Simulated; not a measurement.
Results of a calculation; reference values are marked as such.
Ionisation of Ac, [Rn] 6d1 7s2, to Ac+, [Rn] 7s2, under several functionals. Scalar-relativistic Kohn-Sham, spin-polarised, spherical densities, point nucleus; open shells are filled with parallel spins first (spin-orbit coupling, left out, can overturn this in heavy ions); a radial shooting solver on a logarithmic mesh with Libxc functionals. The NIST Atomic Spectra Database gives 5.380 eV (measured). Rank these functionals by the error of their Delta-SCF ionisation energy: RPBE; exchange-only LDA; B86b exchange with PBE correlation; XLYP; PBE; LDA (Slater exchange, Perdew-Zunger correlation); revPBE.

Answer. From best to worst: LDA (Slater exchange, Perdew-Zunger correlation) 5.362 eV (-0.018); B86b exchange with PBE correlation 5.248 eV (-0.132); PBE 5.233 eV (-0.148); revPBE 5.197 eV (-0.183); RPBE 5.193 eV (-0.187); XLYP 5.043 eV (-0.338); exchange-only LDA 4.413 eV (-0.968). Open shells are spherical and high-spin; term and fine-structure splittings are not resolved. Spin-orbit splitting is averaged out at the scalar-relativistic level.

Timing: 14 timed runs behind this took 0.31 to 0.35 s of wall time each (median 0.33 s), on one thread (processor not recorded).
